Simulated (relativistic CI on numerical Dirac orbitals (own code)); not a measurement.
## Level scheme of Fl LXXIII

These numbers are calculated, not measured: Dirac-Coulomb-Breit CI, orbitals from a KLI potential per configuration, model QED (radiative potential, 1s self-energy scaled to tabulated hydrogen-like ionisation energies up to Z = 110 and extrapolated), unscaled Slater integrals (own radial code, finite nucleus).

Configuration list (outside the closed core [Ar] 3d10): 4s²4p⁶4d⁶, 4s²4p⁶4d⁵4f, 4s²4p⁵4d⁷, 4s²4p⁵4d⁶4f, 4s4p⁶4d⁷, 4s4p⁶4d⁶4f, 4s²4p⁶4d⁵5s, 4s²4p⁶4d⁴4f5s, 4s²4p⁶4d⁵5d, 4s²4p⁶4d⁵6s, 4s4p⁶4d⁶5s, 4p⁶4d⁸, 4p⁵4d⁹, 4p⁵4d⁸4f, 4s²4p⁶4d⁴5s², 4s²4p⁶4d³4f5s², 4s²4p⁵4d⁴4f5s², 4s4p⁶4d⁴4f5s². Double excitations out of closed p, d and f shells are left out; levels of such configurations are missing from the list, as are those of other unlisted configurations, and high levels can miss mixing partners.

The lowest level is 4s²4p⁶4d⁶ ³F4, with 43 % of that term; Hund's rules for 4s²4p⁶4d⁶ give ⁵D with J = 4, of which the calculation keeps J, while another term leads.

| No. | Configuration | Term | J | E (10³ cm⁻¹) | % | Next component (%) | jj configuration (%) |
| --- | --- | --- | --- | --- | --- | --- | --- |
| 1 | 4s²4p⁶4d⁶ | ³F | 4 | 0.0 | 43 | 22 ⁵D | 4d5/2^2 (99) |
| 2 | 4s²4p⁶4d⁶ | ³P | 2 | 51.9 | 34 | 23 ³D | 4d5/2^2 (99) |
| 3 | 4s²4p⁶4d⁶ | ³P | 0 | 185.9 | 60 | 31 ¹S | 4d5/2^2 (99) |
| 4 | 4s²4p⁶4d⁶ | ⁵D | 4 | 1323.2 | 47 | 23 ³H | 4d3/2^3 4d5/2^3 (99) |
| 5 | 4s²4p⁶4d⁶ | ⁵D | 3 | 1323.6 | 51 | 31 ³F | 4d3/2^3 4d5/2^3 (99) |
| 6 | 4s²4p⁶4d⁶ | ⁵D | 1 | 1357.4 | 38 | 31 ³P | 4d3/2^3 4d5/2^3 (99) |
| 7 | 4s²4p⁶4d⁶ | ³H | 6 | 1371.7 | 62 | 38 ¹I | 4d3/2^3 4d5/2^3 (99) |
| 8 | 4s²4p⁶4d⁶ | ³G | 5 | 1371.7 | 63 | 37 ³H | 4d3/2^3 4d5/2^3 (99) |
| 9 | 4s²4p⁶4d⁶ | ³F | 2 | 1420.8 | 46 | 28 ³P | 4d3/2^3 4d5/2^3 (99) |
| 10 | 4s²4p⁶4d⁶ | ³D | 3 | 1430.9 | 34 | 23 ³G | 4d3/2^3 4d5/2^3 (99) |
| 11 | 4s²4p⁶4d⁶ | ³P | 0 | 1478.7 | 50 | 43 ¹S | 4d3/2^3 4d5/2^3 (99) |
| 12 | 4s²4p⁶4d⁶ | ¹G | 4 | 1521.2 | 51 | 25 ³F | 4d3/2^3 4d5/2^3 (99) |
| 13 | 4s²4p⁶4d⁶ | ³P | 1 | 1521.4 | 77 | 18 ³D | 4d3/2^3 4d5/2^3 (99) |
| 14 | 4s²4p⁶4d⁶ | ³F | 3 | 1527.1 | 59 | 35 ¹F | 4d3/2^3 4d5/2^3 (100) |
| 15 | 4s²4p⁶4d⁶ | ¹D | 2 | 1533.2 | 32 | 26 ³P | 4d3/2^3 4d5/2^3 (99) |
| 16 | 4s²4p⁶4d⁶ | ⁵D | 2 | 2680.7 | 66 | 19 ³P | 4d3/2^2 4d5/2^4 (99) |
| 17 | 4s²4p⁶4d⁶ | ⁵D | 0 | 2697.1 | 67 | 29 ¹S | 4d3/2^2 4d5/2^4 (99) |
| 18 | 4s²4p⁶4d⁶ | ³H | 4 | 2712.8 | 41 | 32 ³F | 4d3/2^2 4d5/2^4 (99) |
| 19 | 4s²4p⁶4d⁶ | ⁵D | 3 | 2727.7 | 39 | 19 ³G | 4d3/2^2 4d5/2^4 (99) |
| 20 | 4s²4p⁶4d⁶ | ³H | 5 | 2739.5 | 63 | 37 ³G | 4d3/2^2 4d5/2^4 (100) |
| 21 | 4s²4p⁶4d⁶ | ¹I | 6 | 2758.5 | 62 | 38 ³H | 4d3/2^2 4d5/2^4 (100) |
| 22 | 4s²4p⁶4d⁶ | ³F | 3 | 2785.7 | 44 | 33 ³G | 4d3/2^2 4d5/2^4 (99) |
| 23 | 4s²4p⁶4d⁶ | ³D | 1 | 2788.4 | 51 | 36 ³P | 4d3/2^2 4d5/2^4 (99) |
| 24 | 4s²4p⁶4d⁶ | ¹G | 4 | 2804.4 | 46 | 42 ³G | 4d3/2^2 4d5/2^4 (99) |
| 25 | 4s²4p⁶4d⁶ | ³F | 2 | 2815.1 | 35 | 30 ³P | 4d3/2^2 4d5/2^4 (99) |
| 26 | 4s²4p⁶4d⁶ | ³F | 2 | 2893.9 | 61 | 24 ³P | 4d3/2^2 4d5/2^4 (99) |
| 27 | 4s²4p⁶4d⁶ | ³F | 4 | 2918.5 | 62 | 33 ¹G | 4d3/2^2 4d5/2^4 (99) |
| 28 | 4s²4p⁶4d⁶ | ¹D | 2 | 3018.5 | 69 | 13 ³P | 4d3/2^2 4d5/2^4 (99) |
| 29 | 4s²4p⁶4d⁵4f | ³H° | 4 | 3071.5 | 22 | 21 ³G° | 4d5/2 4f5/2 (99) |
| 30 | 4s²4p⁶4d⁵4f | ³G° | 3 | 3093.9 | 21 | 20 ³F° | 4d5/2 4f5/2 (99) |
| 31 | 4s²4p⁶4d⁵4f | ³F° | 2 | 3117.2 | 25 | 19 ³D° | 4d5/2 4f5/2 (99) |
| 32 | 4s²4p⁶4d⁶ | ¹S | 0 | 3136.6 | 75 | 24 ³P | 4d3/2^2 4d5/2^4 (99) |
| 33 | 4s²4p⁶4d⁵4f | ³H° | 5 | 3150.8 | 20 | 19 ³I° | 4d5/2 4f5/2 (98) |
| 34 | 4s²4p⁶4d⁵4f | ³D° | 1 | 3171.1 | 26 | 22 ⁵D° | 4d5/2 4f5/2 (98) |
| 35 | 4s²4p⁶4d⁵4f | ³P° | 0 | 3184.0 | 48 | 37 ⁵D° | 4d5/2 4f5/2 (99) |
| 36 | 4s²4p⁶4d⁵4f | ³F° | 4 | 3565.8 | 27 | 18 ³G° | 4d5/2 4f7/2 (96) |
| 37 | 4s²4p⁶4d⁵4f | ³H° | 6 | 3579.0 | 31 | 25 ⁵G° | 4d5/2 4f7/2 (99) |
| 38 | 4s²4p⁶4d⁵4f | ³D° | 2 | 3630.5 | 23 | 16 ³P° | 4d5/2 4f7/2 (92) |
| 39 | 4s²4p⁶4d⁵4f | ³G° | 5 | 3679.6 | 25 | 15 ³H° | 4d5/2 4f7/2 (88) |
| 40 | 4s²4p⁶4d⁵4f | ³F° | 3 | 3696.4 | 20 | 19 ³D° | 4d5/2 4f7/2 (91) |
| 41 | 4s²4p⁶4d⁵4f | ³D° | 1 | 3803.1 | 30 | 23 ³P° | 4d5/2 4f7/2 (94) |
| 42 | 4s²4p⁵4d⁷ | ⁵G° | 6 | 4034.9 | 54 | 39 ³H° | 4p3/2^3 4d5/2^3 (98) |
| 43 | 4s²4p⁶4d⁶ | ³P | 1 | 4083.9 | 55 | 45 ⁵D | 4d3/2 4d5/2^5 (100) |
| 44 | 4s²4p⁵4d⁷ | ³P° | 0 | 4085.2 | 59 | 33 ¹S° | 4p3/2^3 4d5/2^3 (98) |
| 45 | 4s²4p⁵4d⁷ | ³G° | 5 | 4092.5 | 41 | 29 ⁵F° | 4p3/2^3 4d5/2^3 (87) |

Energies count from the lowest computed level; ° marks odd parity. Filled j subshells are mostly left out of the jj labels.

The mean weight of the leading LS term, summed over parents, in these 45 levels is 46 %, and that of the leading jj configuration (from the same eigenvectors) 98 %, so jj coupling describes them better and the LS labels are nominal.

At this charge energies of transitions that change n are usually good to better than 1 %, and those within a shell (Δn = 0) to a few per cent.

LS names give the leading component of a level, which can be under half, so a name can repeat, a term be missing and a line seem to break the LS rules.

Timing: the calculation behind this took 11 s (wall time) on one thread of Arm Neoverse V1. The host was shared, so the time is rough.
